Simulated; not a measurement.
Species: the rutherfordium ion Rf2+. Configuration: [Rn] 5f14 7s1 6d1 (not the ground configuration). All-electron calculation, Dirac Kohn-Sham, BLYP, spin-unpolarised, spherical densities, finite nucleus; open shells fill j = l - 1/2 first; Fermi nuclear charge, rms radius 5.95 fm (estimated from 0.836 A^(1/3) + 0.57 fm). Program: a radial shooting solver on a logarithmic mesh with Libxc functionals.

Spin-orbit splittings of the eigenvalues, e(l+1/2) - e(l-1/2), with zeta = 2 splitting/(2l+1) and mean radii in bohr:

shell  occ.  splitting (eV)  zeta (eV)  <r> j=l-1/2  <r> j=l+1/2
2p        6            7193       4795      0.03662      0.04863
3p        6            1709       1140       0.1130       0.1344
3d       10           317.6      127.0       0.1150       0.1211
4p        6           472.1      314.7       0.2575       0.2977
4d       10           81.68      32.67       0.2904       0.3016
4f       14           23.21      6.631       0.2826       0.2879
5p        6           126.7      84.44       0.5389       0.6222
5d       10           18.49      7.397       0.6730       0.7007
5f       14           2.990     0.8544       0.9274       0.9568
6p        6           20.57      13.71        1.258        1.527
6d        1           1.243     0.4972        2.227        2.363
7p        0           2.429      1.619        3.413        3.991

The calculation behind this needed 0.31 s of wall time on one thread of Arm Neoverse N1. The host was shared with other jobs, which can slow a run.
